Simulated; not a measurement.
Born–Oppenheimer molecular dynamics of Cl$_{2}$FHSi (5 atoms, charge 0, multiplicity 1). It starts at the highest image of a converged band. Of that band: Neighbouring images differ by up to 1.4 eV, so the band resolves the path poorly. A vibrational analysis at the climbing image gives one clearly imaginary mode, 953i cm⁻¹: a first-order saddle point.

Level of theory: RKS PBE0-D4/cc-pVDZ.

```yaml
ensemble: NVE (velocity Verlet)
time_step: 0.5 fs
steps_asked: 200
starting_velocities_drawn_for: 300 K
seed: 11807
```

First frame:

```xyz
5
Properties=species:S:1:pos:R:3
Si -0.374 0.016 0.351
H 0.837 -0.038 1.444
Cl 2.112 0.054 0.472
Cl -0.795 1.678 -0.799
F -0.605 -1.268 -0.638
```

Q: How far do the bonds stretch over the last three quarters of this one trajectory? (Pairs bonded in most of those frames.)

A: 
```json
{"bond": "Si1–H2", "mean (Å)": "1.607", "spread (Å)": "0.132", "shortest": "1.36", "longest": "1.82"}
{"bond": "Si1–Cl3", "mean (Å)": "2.118", "spread (Å)": "0.130", "shortest": "1.90", "longest": "2.30"}
{"bond": "Si1–Cl4", "mean (Å)": "2.085", "spread (Å)": "0.052", "shortest": "2.00", "longest": "2.16"}
{"bond": "Si1–F5", "mean (Å)": "1.642", "spread (Å)": "0.031", "shortest": "1.59", "longest": "1.69"}
```

Mean temperature of the second half: 3236 K. The conserved energy stayed within 0.54 meV per atom of its start (net change -0.17 meV per atom), so the integration is sound. The kinetic energy rose, since the run started high on the potential surface and went downhill. A run of 0.1 ps of so small a system gives no equilibrium averages. The orbitals stay closed-shell, which can raise the energy where a bond breaks towards radicals; this wasn't checked here.

Run time: 10 min on 1 thread of Arm Neoverse V1, with other jobs on the host, peak memory 0.15 GiB.
